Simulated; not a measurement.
Species: adamantane-like cage (HGe)3(isopropylGe)O6 (charge 0, multiplicity 1).

Method: PBE0-D3(BJ)/def2-SVP. No frequencies were computed at this level.

Input:
```yaml
crystal:
  periodic: [false, false, false]
  atoms:
    - { symbol: Ge, position_ang: [0.204195, -0.150364, 0.140136] }
    - { symbol: Ge, position_ang: [0.177626, -2.14252, -2.12485] }
    - { symbol: Ge, position_ang: [-1.977369, -0.111458, -1.944067] }
    - { symbol: Ge, position_ang: [-1.869805, -2.336791, 0.014803] }
    - { symbol: O, position_ang: [1.118618, -1.144954, -1.046233] }
    - { symbol: O, position_ang: [-0.946322, 0.795955, -0.873788] }
    - { symbol: O, position_ang: [-0.841273, -1.331922, 1.002765] }
    - { symbol: O, position_ang: [-2.863592, -1.251658, -0.943505] }
    - { symbol: O, position_ang: [-0.819816, -3.176995, -1.114787] }
    - { symbol: O, position_ang: [-0.921795, -1.067614, -2.972841] }
    - { symbol: H, position_ang: [1.018656, -2.927583, -3.05943] }
    - { symbol: H, position_ang: [-2.886305, 0.749866, -2.737469] }
    - { symbol: H, position_ang: [-2.689999, -3.277222, 0.814807] }
    - { symbol: C, position_ang: [1.335351, 1.017115, 1.329433] }
    - { symbol: C, position_ang: [2.040246, 2.060148, 0.480556] }
    - { symbol: C, position_ang: [0.462508, 1.63245, 2.408539] }
    - { symbol: H, position_ang: [2.068769, 0.346314, 1.780441] }
    - { symbol: H, position_ang: [2.687507, 2.668817, 1.109635] }
    - { symbol: H, position_ang: [1.311124, 2.706909, -0.003034] }
    - { symbol: H, position_ang: [2.645336, 1.581948, -0.287617] }
    - { symbol: H, position_ang: [-0.28926, 2.279721, 1.961701] }
    - { symbol: H, position_ang: [-0.041851, 0.855575, 2.98019] }
    - { symbol: H, position_ang: [1.077451, 2.224263, 3.084416] }
basis:
  gaussian: { orbitals: def2-svp }
hamiltonian:
  xc: pbe0
  dispersion: d3bj
relax:
  max_steps: 150
```

Output:

```
Functional definition: PBE0
3228 factors; integrals over basis functions are off by at most 2.2e-4 eV
mean field evaluation 1: about -241526.3710 eV, gradient 1.2e2 eV
mean field evaluation 2: about -241496.8675 eV, gradient 1.8e2 eV
mean field evaluation 4: about -241551.9782 eV, gradient 5.3e0 eV
mean field evaluation 8: about -241552.0969 eV, gradient 1.5e-1 eV
mean field evaluation 16: about -241552.0970 eV, gradient 5.0e-5 eV
mean field -241552.09697016 eV, -8876.8758337615 hartree, gradient 5.0e-5 eV, S^2 0.000000; 0 other end points of the search recorded, 0 dependent functions left out
reference -241552.09701355 eV, -8876.8758353558 hartree; 102, 102 occupied and 202, 202 virtual orbitals, 3228 factors
relax step   1: F+E_penalty+E_count = -241552.87253733 eV  Δ(F+E_penalty+E_count) = +0.000e0 eV  max|allowed force component| = 8.352e-1 eV/Å  Δτ_max = 0.0000 Å  (29 SCF iters, accepted)
these checks for a lower state are left out or cut short: starts, cluster_reference, orbital_swaps, neighbouring_geometries, increment
3228 factors; integrals over basis functions are off by at most 2.4e-4 eV
mean field -241552.32175539 eV, -8876.8840944663 hartree, gradient 2.5e-5 eV, S^2 0.000000; 0 other end points of the search recorded, 0 dependent functions left out
reference -241552.32179888 eV, -8876.8840960646 hartree; 102, 102 occupied and 202, 202 virtual orbitals, 3228 factors
relax step   2: F+E_penalty+E_count = -241553.09716826 eV  Δ(F+E_penalty+E_count) = -2.246e-1 eV  max|allowed force component| = 3.849e-1 eV/Å  Δτ_max = 0.0680 Å  (31 SCF iters, accepted)
these checks for a lower state are left out or cut short: starts, cluster_reference, orbital_swaps, neighbouring_geometries, increment
3228 factors; integrals over basis functions are off by at most 2.4e-4 eV
mean field -241552.34626765 eV, -8876.8849952754 hartree, gradient 2.3e-5 eV, S^2 0.000000; 0 other end points of the search recorded, 0 dependent functions left out
reference -241552.34631111 eV, -8876.8849968723 hartree; 102, 102 occupied and 202, 202 virtual orbitals, 3228 factors
relax step   3: F+E_penalty+E_count = -241553.12171102 eV  Δ(F+E_penalty+E_count) = -2.454e-2 eV  max|allowed force component| = 5.680e-2 eV/Å  Δτ_max = 0.0242 Å  (31 SCF iters, accepted)
these checks for a lower state are left out or cut short: starts, cluster_reference, orbital_swaps, neighbouring_geometries, increment
3228 factors; integrals over basis functions are off by at most 2.4e-4 eV
mean field evaluation 32: about -241552.2933 eV, gradient 6.9e-1 eV
mean field -241552.34705100 eV, -8876.8850240628 hartree, gradient 1.0e-5 eV, S^2 0.000000; 0 other end points of the search recorded, 0 dependent functions left out
reference -241552.34709445 eV, -8876.8850256597 hartree; 102, 102 occupied and 202, 202 virtual orbitals, 3228 factors
relax step   4: F+E_penalty+E_count = -241553.12243728 eV  Δ(F+E_penalty+E_count) = -7.263e-4 eV  max|allowed force component| = 1.383e-2 eV/Å  Δτ_max = 0.0102 Å  (26 SCF iters, accepted)
these checks for a lower state are left out or cut short: starts, cluster_reference, orbital_swaps, neighbouring_geometries, increment
3228 factors; integrals over basis functions are off by at most 2.4e-4 eV
mean field -241552.34740158 eV, -8876.8850369462 hartree, gradient 1.2e-5 eV, S^2 0.000000; 0 other end points of the search recorded, 0 dependent functions left out
reference -241552.34744504 eV, -8876.8850385434 hartree; 102, 102 occupied and 202, 202 virtual orbitals, 3228 factors
relax step   5: F+E_penalty+E_count = -241553.12265627 eV  Δ(F+E_penalty+E_count) = -2.190e-4 eV  max|allowed force component| = 5.281e-3 eV/Å  Δτ_max = 0.0151 Å  (25 SCF iters, accepted)
these checks for a lower state are left out or cut short: starts, cluster_reference, orbital_swaps, neighbouring_geometries, increment
3228 factors; integrals over basis functions are off by at most 2.4e-4 eV
mean field -241552.34805494 eV, -8876.8850609570 hartree, gradient 2.2e-5 eV, S^2 0.000000; 0 other end points of the search recorded, 0 dependent functions left out
reference -241552.34809843 eV, -8876.8850625551 hartree; 102, 102 occupied and 202, 202 virtual orbitals, 3228 factors
relax step   6: F+E_penalty+E_count = -241553.12310715 eV  Δ(F+E_penalty+E_count) = -4.509e-4 eV  max|allowed force component| = 2.824e-2 eV/Å  Δτ_max = 0.0566 Å  (30 SCF iters, accepted)
these checks for a lower state are left out or cut short: starts, cluster_reference, orbital_swaps, neighbouring_geometries, increment
3228 factors; integrals over basis functions are off by at most 2.4e-4 eV
mean field -241552.34828677 eV, -8876.8850694766 hartree, gradient 2.2e-5 eV, S^2 0.000000; 0 other end points of the search recorded, 0 dependent functions left out
reference -241552.34833025 eV, -8876.8850710744 hartree; 102, 102 occupied and 202, 202 virtual orbitals, 3228 factors
relax step   7: F+E_penalty+E_count = -241553.12332956 eV  Δ(F+E_penalty+E_count) = -2.224e-4 eV  max|allowed force component| = 3.270e-2 eV/Å  Δτ_max = 0.0383 Å  (30 SCF iters, accepted)
these checks for a lower state are left out or cut short: starts, cluster_reference, orbital_swaps, neighbouring_geometries, increment
3228 factors; integrals over basis functions are off by at most 2.4e-4 eV
mean field evaluation 64: about -241552.3483 eV, gradient 2.0e-5 eV
mean field -241552.34833977 eV, -8876.8850714241 hartree, gradient 2.0e-5 eV, S^2 0.000000; 0 other end points of the search recorded, 0 dependent functions left out
reference -241552.34838323 eV, -8876.8850730213 hartree; 102, 102 occupied and 202, 202 virtual orbitals, 3228 factors
relax step   8: F+E_penalty+E_count = -241553.12349374 eV  Δ(F+E_penalty+E_count) = -1.642e-4 eV  max|allowed force component| = 2.734e-2 eV/Å  Δτ_max = 0.0308 Å  (31 SCF iters, accepted)
these checks for a lower state are left out or cut short: starts, cluster_reference, orbital_swaps, neighbouring_geometries, increment
3228 factors; integrals over basis functions are off by at most 2.4e-4 eV
mean field -241552.34829807 eV, -8876.8850698919 hartree, gradient 2.0e-5 eV, S^2 0.000000; 0 other end points of the search recorded, 0 dependent functions left out
reference -241552.34834152 eV, -8876.8850714885 hartree; 102, 102 occupied and 202, 202 virtual orbitals, 3228 factors
relax step   9: F+E_penalty+E_count = -241553.12356994 eV  Δ(F+E_penalty+E_count) = -7.621e-5 eV  max|allowed force component| = 1.715e-2 eV/Å  Δτ_max = 0.0185 Å  (31 SCF iters, accepted)
these checks for a lower state are left out or cut short: starts, cluster_reference, orbital_swaps, neighbouring_geometries, increment
3228 factors; integrals over basis functions are off by at most 2.4e-4 eV
mean field -241552.34825108 eV, -8876.8850681649 hartree, gradient 1.6e-5 eV, S^2 0.000000; 0 other end points of the search recorded, 0 dependent functions left out
reference -241552.34829451 eV, -8876.8850697611 hartree; 102, 102 occupied and 202, 202 virtual orbitals, 3228 factors
relax step  10: F+E_penalty+E_count = -241553.12359526 eV  Δ(F+E_penalty+E_count) = -2.531e-5 eV  max|allowed force component| = 5.849e-3 eV/Å  Δτ_max = 0.0097 Å  (25 SCF iters, accepted)
3228 factors; integrals over basis functions are off by at most 2.4e-4 eV
mean field -241552.34825108 eV, -8876.8850681649 hartree, gradient 1.6e-5 eV, S^2 0.000000; 1 other end points of the search recorded, 0 dependent functions left out
reference -241552.34829451 eV, -8876.8850697611 hartree; 102, 102 occupied and 202, 202 virtual orbitals, 3228 factors
Total energy: -241553.12363869 eV, -8876.9135631341 hartree
Atom 0 at     0.203829    -0.130818     0.169390 Å, force    -0.000323    -0.001279    -0.001063 eV/Å
Atom 1 at     0.214894    -2.078383    -2.164423 Å, force     0.001551    -0.000004     0.001682 eV/Å
Atom 2 at    -2.036734    -0.075431    -1.888504 Å, force     0.000948    -0.000195    -0.000187 eV/Å
Atom 3 at    -1.826089    -2.390223     0.049387 Å, force     0.000906     0.000707     0.001125 eV/Å
Atom 4 at     1.137238    -1.055885    -1.042703 Å, force    -0.001567    -0.000778    -0.001030 eV/Å
Atom 5 at    -0.975488     0.820866    -0.783933 Å, force     0.000608    -0.001194     0.000739 eV/Å
Atom 6 at    -0.778176    -1.348553     1.034876 Å, force    -0.000659     0.000192    -0.001636 eV/Å
Atom 7 at    -2.867027    -1.289544    -0.885198 Å, force    -0.000601     0.000025    -0.000240 eV/Å
Atom 8 at    -0.755809    -3.166196    -1.142858 Å, force    -0.000064    -0.000141    -0.000502 eV/Å
Atom 9 at    -0.954144    -0.997371    -2.960079 Å, force    -0.001105     0.000707    -0.000406 eV/Å
Atom 10 at     1.092351    -2.826028    -3.152116 Å, force    -0.000032     0.000386     0.000245 eV/Å
Atom 11 at    -3.000727     0.814830    -2.652015 Å, force     0.000112    -0.000061     0.000318 eV/Å
Atom 12 at    -2.616675    -3.392561     0.870812 Å, force     0.000321     0.000280    -0.000064 eV/Å
Atom 13 at     1.280665     0.981855     1.319201 Å, force     0.001375     0.005849     0.002907 eV/Å
Atom 14 at     2.106731     1.946378     0.472503 Å, force    -0.003256    -0.003437     0.001640 eV/Å
Atom 15 at     0.385841     1.684046     2.336975 Å, force     0.002119    -0.001966    -0.003744 eV/Å
Atom 16 at     1.953419     0.279882     1.841346 Å, force    -0.002250     0.001399    -0.001646 eV/Å
Atom 17 at     2.751251     2.565337     1.117544 Å, force    -0.000335     0.000071    -0.000225 eV/Å
Atom 18 at     1.458063     2.626397    -0.101751 Å, force     0.001581    -0.001167     0.000827 eV/Å
Atom 19 at     2.752654     1.414361    -0.241871 Å, force    -0.001470     0.000801     0.001214 eV/Å
Atom 20 at    -0.333142     2.353258     1.838752 Å, force     0.001495    -0.001680     0.001688 eV/Å
Atom 21 at    -0.186854     0.966223     2.943079 Å, force     0.001074     0.001379    -0.001495 eV/Å
Atom 22 at     0.993928     2.297562     3.021388 Å, force    -0.000429     0.000104    -0.000148 eV/Å
Dipole moment:     0.171043     0.194470     0.185193 e Å
```

Cost: about 13 core-minutes (a rough figure).
